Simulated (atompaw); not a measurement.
## berkelium PAW (atompaw): all-electron and pseudo phase curves

berkelium, PAW, made with atompaw 4.2.0.5 (PBE, scalar-relativistic). Core [Xe] 4f14 5d10 5f8, reference 6s2 6p6 6d1 7s2 7p0. Waves: 6s (bound): rc 2.05 bohr; 7s (bound): rc 3.00 bohr; 6p (bound): rc 2.95 bohr; 7p (bound, empty): rc 3.00 bohr; 6d (bound): rc 3.00 bohr; 6d channel at 0.15 Ry: rc 3.00 bohr. Local part: bessel scheme, radius 2.25 bohr. Core correction: smooth core density matched at 2.10 bohr. Augmentation charge: besselshape compensation charge, radius 2.75 bohr; PAW radius 3.00 bohr; waves and projectors: custom rrkj gramschmidtortho.

The phase is arctan(r·u′/u) with u = r·R(r), unwrapped; energies in Ry, scanned from -6 to 5 Ry. A pole is an energy at which the radial function vanishes at the test radius. The pseudo phase is shifted by a multiple of π to meet the all-electron one at the reference energy, and phase errors are pseudo minus all-electron; the curves can meet again beyond the range given. Levels narrower than the energy grid can be missing from the lists of poles.

| channel | radius (bohr) | reference energy (Ry) | poles, all-electron | poles, pseudo | unbroken range about the reference energy with phases within 0.05 rad | phase error 1 Ry above the reference energy (rad) |
| --- | --- | --- | --- | --- | --- | --- |
| s | 3.01 | -0.34 | -4.24, 1.93 | -4.24, 1.61 | below 2.0 | -0.018 |
| p | 3.01 | -0.08 | -1.80, 3.76 | -1.80, 2.22 | below 0.6 | -0.271 |
| d | 3.01 | -0.14 | 0.72 | 0.72 | below 2.7 | +0.000 |

Phases in the s channel:

```tsv
E (Ry)	all-electron	pseudo
-6.00	1.421	1.419
-5.76	1.417	1.415
-5.52	1.412	1.410
-5.28	1.406	1.405
-5.04	1.399	1.397
-4.80	1.389	1.387
-4.56	1.370	1.367
-4.32	1.120	1.115
-4.08	-1.715	-1.717
-3.84	-1.743	-1.745
-3.60	-1.757	-1.759
-3.36	-1.769	-1.772
-3.12	-1.782	-1.784
-2.88	-1.795	-1.798
-2.64	-1.810	-1.813
-2.40	-1.827	-1.830
-2.16	-1.848	-1.852
-1.92	-1.875	-1.878
-1.68	-1.908	-1.912
-1.44	-1.953	-1.957
-1.20	-2.017	-2.021
-0.96	-2.114	-2.118
-0.72	-2.277	-2.280
-0.48	-2.583	-2.584
-0.24	-3.147	-3.148
0.00	-3.785	-3.793
0.24	-4.169	-4.182
0.48	-4.369	-4.386
0.72	-4.485	-4.504
0.96	-4.560	-4.582
1.20	-4.612	-4.639
1.44	-4.652	-4.684
1.68	-4.684	-4.723
1.92	-4.712	-4.759
2.16	-4.735	-4.795
2.40	-4.757	-4.836
2.64	-4.779	-4.886
2.88	-4.800	-4.954
3.12	-4.822	-5.064
3.36	-4.846	-5.283
3.60	-4.873	-5.852
3.84	-4.906	-6.847
4.08	-4.947	-7.340
4.32	-5.002	-7.533
4.56	-5.081	-7.631
4.80	-5.207	-7.690
```

The atompaw run behind this took 37 s of wall time on one thread (processor not recorded).
